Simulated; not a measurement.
Reactions of H$_{9}$NOSi$_{3}$ (`N[SiH](O)[SiH2][SiH3]`).

Computed with an electronic-structure code on PBE0-D4/def2-TZVP structures; ΔE is electronic, products minus reactants. CCSD(T)/CBS adds triple-zeta CCSD(T) − MP2 to the extrapolated MP2 energy (def2 sets, frozen cores). This one scheme is used for every species. DFT in def2-TZVPP. Open shells (•) are unrestricted, without spin–orbit coupling. One conformer a species, not always the lowest.

```csv
reaction,CCSD(T)/CBS(def2) (eV)
`N[SiH](O)[SiH2][SiH3]` → `N[SiH2][SiH3]` + `O[SiH]`,2.21
`N[SiH](O)[SiH2][SiH3]` → `O[SiH2][SiH3]` + `N[SiH]`,1.94
`N[SiH](O)[SiH2][SiH3]` + H₂ → `N[SiH2][SiH2][SiH3]` + H₂O,?
`N[SiH](O)[SiH2][SiH3]` + H–F → `N[SiH](O)[SiH2]F` + SiH₄,-1.11
`N[SiH](O)[SiH2][SiH3]` + H₂O → `O[SiH](O)[SiH2][SiH3]` + NH₃,-0.44
`N[SiH](O)[SiH2][SiH3]` + `N[SiH2]N` → `N[SiH2]N[SiH](N)O` + `[SiH3][SiH3]`,?
`N[SiH](O)[SiH2][SiH3]` → `[SiH2][SiH3]`• + `N[SiH]O`•,3.46
`N[SiH](O)[SiH2][SiH3]` + CH₄ → `C[SiH2][SiH](N)O` + SiH₄,0.19
`N[SiH](O)[SiH2][SiH3]` → `N[SiH2]O[SiH2][SiH3]`,?
```

**Question.** Fill in the missing values. (Best estimate.)

**Answer.** Computed: `N[SiH](O)[SiH2][SiH3]` + H₂ → `N[SiH2][SiH2][SiH3]` + H₂O: +0.88 eV; `N[SiH](O)[SiH2][SiH3]` + `N[SiH2]N` → `N[SiH2]N[SiH](N)O` + `[SiH3][SiH3]`: -0.98 eV; `N[SiH](O)[SiH2][SiH3]` → `N[SiH2]O[SiH2][SiH3]`: -1.04 eV.

Largest T1 diagnostic: 0.016, for `O[SiH]`.

Wall times of runs on species here (2 to 15 atoms): PBE0-D4/def2-TZVPP single point (21 runs), 0.05 to 7.5 s each on 2 to 4 threads, plus one NVIDIA H100 GPU for 3 of the runs; PBE0-D4/def2-TZVP relaxation (21 runs), 0.15 to 93 s each on 2 to 4 threads, plus one NVIDIA H100 GPU for 3 of the runs. They ran on various AMD EPYC, Arm Neoverse and Intel Xeon processors (where recorded). Some hosts and some GPUs were shared, and the program was a development build.
